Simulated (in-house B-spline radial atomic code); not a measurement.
Configurations of Pa IV (Pa3+), with energies counted from [Rn] 5f2. Computed with a radial B-spline atomic code at the basis-set limit: Dirac-Hartree-Fock, average of configuration, Fermi nucleus of rms radius 5.69952 fm. Energies include first-order Breit, QED and recoil terms.

Occupations are held fixed; configurations that lie above the ionisation limit could autoionise.

```csv
configuration,E - E(ref) (eV),highest orbital,its <r> (bohr)
[Rn] 5f1 7d1,14.676,7d5/2,5.545
[Rn] 5f1 8p1,16.748,8p3/2,7.181
[Rn] 5f1 6g1,22.099,6g7/2,10.85
[Rn] 5f1 10s1,22.165,10s1/2,13.62
[Rn] 5f1 10d1,23.843,10d5/2,18.22
```

**Question.** Order these further configurations by energy, lowest first.
A. [Xe] 4f14 5d10 5f2 6s2 6p5 7d1
B. [Xe] 4f14 5d10 5f2 6s2 6p5 6g1
C. [Xe] 4f14 5d10 5f2 6s2 6p5 10d1
D. [Xe] 4f14 5d9 5f2 6s2 6p6 8g1
E. [Xe] 4f14 5d9 5f2 6s2 6p6 7s1

**Answer.** A (36.141 eV), B (43.452 eV), C (45.213 eV), E (99.345 eV), D (121.39 eV).

**Question.** How far above the reference does [Rn] 5f1 5g1 lie?

**Answer.** 19.438 eV; its least bound orbital is 5g7/2 with <r> = 6.787 bohr.

Run times: 12 timed runs behind this took 2.2 to 7.5 s of wall time each (median 3.4 s), on one thread (processor not recorded).
